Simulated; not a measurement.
Consider the substitution at a C–C bond: `CC(C)CCO` + `OB(O)F` → `CC(C)OB(O)F` + ethanol.

Isolated molecules relaxed with PBE0-D4/def2-TZVP; ΔE leaves out vibrations. CCSD(T)/CBS is the MP2 limit (def2-TZVPP, def2-QZVPP) plus CCSD(T) − MP2 in def2-TZVPP, frozen cores. Functionals use def2-TZVPP. B3LYP here is the variant with VWN-RPA as its local correlation; programs differ in this. Each species was taken in one conformer, which may not be the lowest.

```json
{"level": "PBE-D4", "ΔE (kJ/mol)": "26.2", "difference from CCSD(T)/CBS": "-4.7"}
{"level": "r2SCAN-D4", "ΔE (kJ/mol)": "24.2", "difference from CCSD(T)/CBS": "-6.7"}
{"level": "B3LYP-D4", "ΔE (kJ/mol)": "21.1", "difference from CCSD(T)/CBS": "-9.8"}
{"level": "ωB97X-V", "ΔE (kJ/mol)": "24.1", "difference from CCSD(T)/CBS": "-6.8"}
{"level": "B2PLYP", "ΔE (kJ/mol)": "23.0", "difference from CCSD(T)/CBS": "-7.9"}
{"level": "PBE", "ΔE (kJ/mol)": "23.2", "difference from CCSD(T)/CBS": "-7.7"}
{"level": "PBE0", "ΔE (kJ/mol)": "26.1", "difference from CCSD(T)/CBS": "-4.8"}
{"level": "HF/def2-TZVPP", "ΔE (kJ/mol)": "14.0", "difference from CCSD(T)/CBS": "-16.9"}
{"level": "MP2/def2-TZVPP", "ΔE (kJ/mol)": "36.9", "difference from CCSD(T)/CBS": "6.0"}
{"level": "SCS-MP2/def2-TZVPP", "ΔE (kJ/mol)": "30.6", "difference from CCSD(T)/CBS": "-0.3"}
{"level": "CCSD/def2-TZVPP", "ΔE (kJ/mol)": "29.1", "difference from CCSD(T)/CBS": "-1.8"}
{"level": "MP2/def2-QZVPP", "ΔE (kJ/mol)": "37.1", "difference from CCSD(T)/CBS": "6.2"}
{"level": "SCS-MP2/def2-QZVPP", "ΔE (kJ/mol)": "30.9", "difference from CCSD(T)/CBS": "0.0"}
{"level": "HF/CBS(def2)", "ΔE (kJ/mol)": "13.4", "difference from CCSD(T)/CBS": "-17.5"}
{"level": "MP2/CBS(def2)", "ΔE (kJ/mol)": "37.6", "difference from CCSD(T)/CBS": "6.7"}
{"level": "CCSD/CBS(def2)", "ΔE (kJ/mol)": "29.8", "difference from CCSD(T)/CBS": "-1.1"}
{"level": "CCSD(T)/CBS", "ΔE (kJ/mol)": "30.9", "difference from CCSD(T)/CBS": "0"}
```

Largest T1 diagnostic among the species: 0.012.

The D4 term adds +4.5 kJ/mol with B3LYP and +2.5 kJ/mol with PBE0; it sums over pairs of atoms, weighted by their polarisabilities, and B3LYP, whose exchange is more repulsive, gets the larger term. In def2-TZVPP, CCSD(T) changes the Hartree–Fock value by +16.2 kJ/mol (the triples alone add +1.2 kJ/mol) and MP2 changes it by +22.9 kJ/mol.

CCSD(T)/CBS has its own doubt, a few kJ/mol and more with outer-core shells, so smaller differences from it don't rank the levels.

Wall-clock times of runs on species here (6 to 18 atoms): PBE0-D4/def2-TZVPP single point (4 runs), 1.2 to 8 s each on 2 threads, plus one NVIDIA H100 GPU for 2 of the runs; B3LYP-D4/def2-TZVPP single point (4 runs), 1.8 to 8 s each on 2 threads, plus one NVIDIA H100 GPU for 2 of the runs; MP2/def2-QZVPP single point (4 runs), 6 to 15 s each on 2 threads, plus one NVIDIA H100 GPU for 2 of the runs; PBE0-D4/def2-TZVP vibrational analysis (2 runs), 36 to 63 s each on 2 threads. The processor was AMD EPYC 7R13 (where recorded). Some hosts and some GPUs were shared, so the times are rough. The program was a development build.
